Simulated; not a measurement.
Computed order of ionisation of roentgenium. At each step one electron was removed from each of the four highest sub-shells of the ion before, moves of one valence electron (up to charge 6) and the configuration listed by NIST were tried, and the lowest configuration was kept. Level of theory: Dirac Kohn-Sham, relativistic LDA (MacDonald-Vosko exchange, VWN5 correlation), spin-unpolarised, spherical densities, finite nucleus; Fermi nuclear charge, rms radius of each element as measured or else 0.836 A^(1/3) + 0.57 fm (a radial shooting solver on a logarithmic mesh with Libxc functionals). Sub-shells are occupied by j as written (lower j first in brackets).

species,lowest configuration found,margin to the next tried (eV),IE (eV)
Rg,"[Rn] 5f14 6d(3/2: 4, 5/2: 5) 7s2",2.671,11.373
Rg+,"[Rn] 5f14 6d(3/2: 4, 5/2: 4) 7s2",1.682,21.808
Rg2+,"[Rn] 5f14 6d(3/2: 4, 5/2: 3) 7s2",0.466,31.916
Rg3+,"[Rn] 5f14 6d(3/2: 4, 5/2: 4)",0.412,42.480
Rg4+,"[Rn] 5f14 6d(3/2: 4, 5/2: 3)",1.927,55.214
Rg5+,"[Rn] 5f14 6d(3/2: 4, 5/2: 2)",3.573,68.610
Rg6+,"[Rn] 5f14 6d(3/2: 4, 5/2: 1)",4.093,82.593
Rg7+,"[Rn] 5f14 6d(3/2: 4, 5/2: 0)",4.360,101.74
Rg8+,"[Rn] 5f14 6d(3/2: 3, 5/2: 0)",46.034,117.30
Rg9+,"[Rn] 5f14 6d(3/2: 2, 5/2: 0)",47.057,133.31
Rg10+,"[Rn] 5f14 6d(3/2: 1, 5/2: 0)",48.091,149.73
Rg11+,[Rn] 5f14,49.139,216.72
Rg12+,"[Hg] 5f14 6p(1/2: 2, 3/2: 3)",25.561,236.14
Rg13+,"[Hg] 5f14 6p(1/2: 2, 3/2: 2)",28.109,255.85

Spin polarisation and multiplet splitting are left out, so open shells lie too high by an amount that depends on their filling.

Run times: 15 timed runs behind this needed 0.16 to 0.19 s of wall time each (median 0.18 s), on one thread (processor not recorded).
